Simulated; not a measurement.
Results of a calculation; reference values are marked as such.
The mean radii <r> (bohr) of the occupied orbitals of an atom or ion are listed with their occupations. Code: a radial shooting solver on a logarithmic mesh with Libxc functionals. Model: scalar-relativistic Kohn-Sham, PBE, spin-polarised, spherical densities, point nucleus.

orbital  occ.      <r>
1s up       1  0.01216
1s down     1  0.01216
2s up       1  0.05102
2s down     1  0.05102
2p up       3  0.04870
2p down     3  0.04870
3s up       1   0.1316
3s down     1   0.1316
3p up       3   0.1377
3p down     3   0.1376
3d up       5   0.1256
3d down     5   0.1255
4s up       1   0.2774
4s down     1   0.2775
4p up       3   0.2992
4p down     3   0.2994
4d up       5   0.3042
4d down     4   0.3044
4f up       7   0.2863
4f down     4   0.2865
5d up       1   0.5772

Name the element and its charge. Open shells, if any, are filled with parallel spins first.

Answer. Z = 99, einsteinium, charge +42: Es42+ in [Kr] 4d9 4f11 5d1. The 1s radius gives Z: for a bare nucleus <r> = (2 gamma + 1)/(2Z) with gamma = sqrt(1 - (Z/c)^2), 0.01203 bohr for Z = 99, and screening makes it slightly larger (0.01216 here). The occupations add up to 57, and the charge is Z minus that.

Run time: the calculation behind this took 0.24 s (wall time) on one thread (processor not recorded).
